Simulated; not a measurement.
Results of a calculation; reference values are marked as such.
Ts0.875+, configuration [Ne] 3s(up 1, down 0.125) 3p6 3d10 4s2 4p6 4d10 4f14 5s2 5p6 5d10 5f14 6s2 6p6 6d10 7s2 7p5 (fractional occupations, a model configuration).

Code: a radial shooting solver on a logarithmic mesh with Libxc functionals. Model: non-relativistic Kohn-Sham, r2SCAN, spin-polarised, spherical densities, point nucleus; open shells are filled with parallel spins first (spin-orbit coupling, left out, can overturn this in heavy ions); meta-GGA in the generalised Kohn-Sham scheme; relativity is left out, which matters for an element this heavy.

Energy parts (hartree):
| part | energy |
|---|---|
| total | -45138.0877 |
| kinetic | 45131.0917 |
| electron-nucleus | -106707.3006 |
| Hartree | 17074.4792 |
| exchange-correlation | -636.3580 |

Orbitals (lengths in bohr, moments of r in powers of bohr; <r^-3> diverges for s and p1/2):
orbital,occ.,eigenvalue (hartree),<r^-3>
1s up,1,-6091.940,-
1s down,1,-6091.784,-
2s up,1,-1115.440,-
2s down,1,-1115.327,-
2p up,3,-1087.457,59550
2p down,3,-1087.338,59550
3s up,1,-308.5953,-
3s down,0.125,-308.1499,-
3p up,3,-294.2511,14230
3p down,3,-293.8653,14240
3d up,5,-267.4652,2650
3d down,5,-267.2224,2653
4s up,1,-91.08887,-
4s down,1,-91.05644,-
4p up,3,-83.89135,4165
4p down,3,-83.87638,4169
4d up,5,-70.37792,735.7
4d down,5,-70.36599,734.5
4f up,7,-51.45838,213.7
4f down,7,-51.33787,212.9
5s up,1,-24.56435,-
5s down,1,-24.55503,-
5p up,3,-21.27974,1218
5p down,3,-21.27449,1218
5d up,5,-15.26459,197.0
5d down,5,-15.25688,196.5
5f up,7,-7.40130,46.75
5f down,7,-7.37584,46.63
6s up,1,-5.17062,-
6s down,1,-5.16656,-
6p up,3,-3.96351,277.9
6p down,3,-3.96078,277.7
6d up,5,-1.94229,35.45
6d down,5,-1.93792,35.44
7s up,1,-0.81331,-
7s down,1,-0.78557,-
7p up,3,-0.51886,37.15
7p down,2,-0.49199,36.89

The highest occupied level is 7p down at -13.388 eV. The electron density at the nucleus is 1.153e+06 e/bohr^3. The density falls to 0.001 e/bohr^3 at r = 4.67 bohr. Spin moment in Bohr magnetons: 1.875. The spin density at the nucleus is 12374 e/bohr^3 (1s 37, 2s 17, 3s 12326, 4s -5, 5s -0, 6s 0, 7s -0). Virial ratio -V/T = 2.00016. Summed over all electrons, <r^2> = 95.65 bohr^2, which gives a Langevin (diamagnetic) susceptibility term of -75.8 x 10^-6 cm^3/mol.

Cost: the run behind this took 0.22 s of wall time on one thread of Arm Neoverse V2. The host was shared, so the time is rough.
